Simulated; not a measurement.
Ba6+, configuration [Ar] 3d10 4s2 4p5 4d10 5s2 5p3 (not the ground configuration).

Calculated with a radial shooting solver on a logarithmic mesh with Libxc functionals: scalar-relativistic Kohn-Sham, BLYP, spin-polarised, spherical densities, finite nucleus; open shells are filled with parallel spins first (spin-orbit coupling, left out, can overturn this in heavy ions); Fermi nuclear charge, rms radius 4.8378 fm.

Energy parts (eV):
total: -220986.17
kinetic: 233297.10
electron-nucleus: -530654.34
Hartree: 81684.97
exchange-correlation: -5313.91

Orbitals (lengths in bohr, moments of r in powers of bohr; <r^-3> diverges for s and p1/2; r(max) is where P^2 peaks):
\begin{tabular}{lrrrrrr}
orbital & occ. & eigenvalue (eV) & <r> & r(max) & <r^4> & <r^-3> \\ \hline
1s up & 1 & -37351.01 & 0.02558 & 0.01643 & 2.074e-06 & - \\
1s down & 1 & -37350.36 & 0.02558 & 0.01643 & 2.074e-06 & - \\
2s up & 1 & -5976.482 & 0.1097 & 0.09287 & 0.0003465 & - \\
2s down & 1 & -5976.122 & 0.1097 & 0.09288 & 0.0003465 & - \\
2p up & 3 & -5369.196 & 0.09617 & 0.07461 & 0.0002522 & 7030 \\
2p down & 3 & -5368.621 & 0.09617 & 0.07461 & 0.0002522 & 7030 \\
3s up & 1 & -1328.234 & 0.2919 & 0.2663 & 0.01436 & - \\
3s down & 1 & -1327.673 & 0.2919 & 0.2663 & 0.01435 & - \\
3p up & 3 & -1133.482 & 0.2898 & 0.2605 & 0.01501 & 1384 \\
3p down & 3 & -1132.844 & 0.2898 & 0.2605 & 0.01499 & 1383 \\
3d up & 5 & -850.4116 & 0.2664 & 0.2150 & 0.01267 & 190.2 \\
3d down & 5 & -849.7816 & 0.2663 & 0.2150 & 0.01265 & 190.3 \\
4s up & 1 & -325.2004 & 0.6684 & 0.6223 & 0.3681 & - \\
4s down & 1 & -323.2711 & 0.6687 & 0.6226 & 0.3684 & - \\
4p up & 3 & -261.7040 & 0.7072 & 0.6496 & 0.4805 & 297.4 \\
4p down & 2 & -259.8184 & 0.7074 & 0.6501 & 0.4799 & 296.8 \\
4d up & 5 & -169.1741 & 0.7799 & 0.6867 & 0.7942 & 33.69 \\
4d down & 5 & -167.3203 & 0.7789 & 0.6875 & 0.7859 & 33.71 \\
5s up & 1 & -101.2978 & 1.489 & 1.395 & 8.515 & - \\
5s down & 1 & -98.1615 & 1.489 & 1.388 & 8.644 & - \\
5p up & 3 & -83.1361 & 1.642 & 1.531 & 12.79 & 58.02 \\
5p down & 0 & -79.9959 & 1.654 & 1.529 & 13.38 & 57.84 \\
\end{tabular}

The highest occupied level is 5p up at -83.136 eV. The electron density at the nucleus is 3.346e+05 e/bohr^3 (large components only). Summed over all electrons, <r^2> = 26.56 bohr^2, which gives a Langevin (diamagnetic) susceptibility term of -21 x 10^-6 cm^3/mol.

Time and hardware: the run behind this took 0.31 s of wall time on one thread (processor not recorded).
